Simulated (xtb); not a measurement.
As2, charge +1, quartet, at a GFN2-xTB geometry of the parent state (a state made from the parent by changing its charge; the spin is typed, not shown lowest).

Here is a job for xtb.
```
$ xtb mol.xyz --gfn 1 --chrg 1 --uhf 3 --json

# file mol.xyz
2

As    -0.00000000    -0.00000000    -1.04699221
As     0.00000000     0.00000000     1.04699221
```

What total energy does xtb 6.7.1 with GFN1-xTB give?

-3.9901 Eh
